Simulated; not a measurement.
`C[O][W](=[O])([OH])([Cl])[Cl]` and `C[O][Mo](=[O])([OH])([Cl])[Cl]` differ in one element.

PBE0-D4/def2-TZVP geometries, multiplicity 1. Each molecule was computed in one conformer, which needn't be the lowest.

Elements past krypton have def2 core potentials.

| property | `C[O][W](=[O])([OH])([Cl])[Cl]` |
| --- | --- |
| HOMO–LUMO gap (ωB97M-V/def2-TZVPP) / eV | 9.50 |
| HOMO–LUMO gap (B3LYP/def2-TZVPP) / eV | 4.73 |
| LUMO energy (PBE/def2-TZVPP) / eV | -4.16 |
| HOMO energy (B3LYP/def2-TZVPP) / eV | -8.44 |
| HOMO–LUMO gap (PBE/def2-TZVPP) / eV | 3.14 |
| LUMO energy (B3LYP/def2-TZVPP) / eV | -3.71 |

(1) Give the same properties after the change, and the shifts. (An estimate is asked.)

Results:

(1) Computed: 
```
                               property  `C[O][Mo](=[O])([OH])([Cl])[Cl]`  shift
HOMO–LUMO gap (ωB97M-V/def2-TZVPP) / eV                              9.24  -0.26
  HOMO–LUMO gap (B3LYP/def2-TZVPP) / eV                              4.44  -0.29
      LUMO energy (PBE/def2-TZVPP) / eV                             -4.37  -0.21
    HOMO energy (B3LYP/def2-TZVPP) / eV                             -8.41   0.03
    HOMO–LUMO gap (PBE/def2-TZVPP) / eV                              2.86  -0.28
    LUMO energy (B3LYP/def2-TZVPP) / eV                             -3.97  -0.26
```

B3LYP here is the variant with VWN-RPA as its local correlation; programs differ in this.

Wall times of runs on species here (11 atoms): PBE0-D4/def2-TZVPP single point (2 runs), 4.6 to 7 s each on one NVIDIA H100 GPU, with 2 to 4 threads; PBE0-D4/def2-TZVP vibrational analysis, 1.9 min on one NVIDIA H100 GPU, with 2 threads. The processor was AMD EPYC 7R13. The hosts and some GPUs were shared with other jobs. The program was a development build.
